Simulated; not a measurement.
# What each rung costs, and what it gives

Saddle point of CH8AlAsO, closed shell (CH₅AlO ([CH3][O][AlH2]) + AsH₃ → AlAsH₄ ([AlH2][AsH2]) + CH₄O ([CH3][OH]) (still joined by a long Al–O bond); bonds formed: O2–H6; dative contacts that become bonds: Al1–As7; bonds broken: H6–As7; bonds weakened to dative contacts: Al1–O2), PBE0-D4/def2-TZVP structure:

```xyz
12
angstrom
Al -0.7647 0.7167 1.0817
O 0.4566 -0.5414 0.6198
C 0.1650 -1.8054 0.0569
H -2.2425 0.3273 0.6629
H -0.3527 1.5737 2.3410
H 0.5732 0.4604 -0.2697
As 0.1540 2.0832 -0.9725
H -0.4807 -1.7162 -0.8245
H -0.3445 -2.4333 0.7927
H 1.0972 -2.2931 -0.2341
H 0.0881 1.3319 -2.2840
H 1.6510 2.2960 -0.9700
```

Barriers are electronic and count from the start structure reached by relaxing down the imaginary mode.

Program: an electronic-structure code. Basis: as named in each row. Cores are frozen in the correlated methods. Filled d shells of the heavier atoms are correlated. The def2 sets are not built for correlating such inner shells, so the correlated values are less sure here. B3LYP uses VWN-RPA correlation. Extrapolation: Hartree–Fock as exp(−7.88 √X), correlation as X^−2.97.

Times are rough, for one single point on 8 threads of a shared host (Arm Neoverse V2).

The estimate by CCSD(T) at an estimated basis limit (MP2 extrapolated from triple and quadruple zeta, plus CCSD(T) − MP2 in triple zeta) is 24.38 kcal/mol.

| method | basis | time (s) | barrier (kcal/mol) | method less estimate |
| --- | --- | --- | --- | --- |
| HF | STO-3G | under 1 | 39.96 | 15.58 |
| PBE-D4 | STO-3G | under 1 | 9.67 | -14.71 |
| SPW92 | def2-SVP | under 1 | 12.30 | -12.07 |
| B3LYP-D4 | 6-31G | under 1 | 23.32 | -1.05 |
| PBE-D4 | def2-SVP | under 1 | 17.39 | -6.99 |
| PBE0-D4 | def2-SVP | under 1 | 21.30 | -3.07 |
| SPW92 | def2-TZVPP | under 1 | 13.66 | -10.71 |
| PBE-D4 | def2-TZVPP | 1 | 18.47 | -5.90 |
| BLYP-D4 | def2-TZVPP | 1 | 21.85 | -2.53 |
| B3LYP-D4 | def2-TZVPP | 2 | 24.59 | 0.21 |
| BHLYP-D4 | def2-TZVPP | 2 | 29.37 | 4.99 |
| PBE0-D4 | def2-TZVPP | 2 | 22.18 | -2.20 |
| CAM-B3LYP-D4 | def2-TZVPP | 2 | 26.22 | 1.85 |
| r2SCAN-D4 | def2-TZVPP | 3 | 20.56 | -3.82 |
| r2SCAN0-D4 | def2-TZVPP | 3 | 23.32 | -1.05 |
| RPA on PBE | def2-TZVPP | 3 | 25.53 | 1.15 |
| wB97M-V | def2-SVP | 3 | 23.93 | -0.44 |
| B2PLYP | def2-TZVPP | 4 | 25.19 | 0.82 |
| PBE-QIDH | def2-TZVPP | 4 | 24.58 | 0.21 |
| CCSD(T) | def2-SVP | 5 | 27.05 | 2.67 |
| wB97X-V | def2-TZVPP | 5 | 26.65 | 2.27 |
| B97M-V | def2-TZVPP | 6 | 26.24 | 1.86 |
| wB97M-V | def2-TZVPP | 6 | 25.32 | 0.94 |
| MP2 | def2-QZVPP | 16 | 22.81 | -1.57 |
| CCSD(T) | def2-TZVPP | 130 | 25.81 | 1.43 |

All methods are single points on the PBE0-D4 structures.

No T1 diagnostic of these runs exceeds 0.012.

Labels in which every atom is bracketed show which atoms are joined, not bond orders.
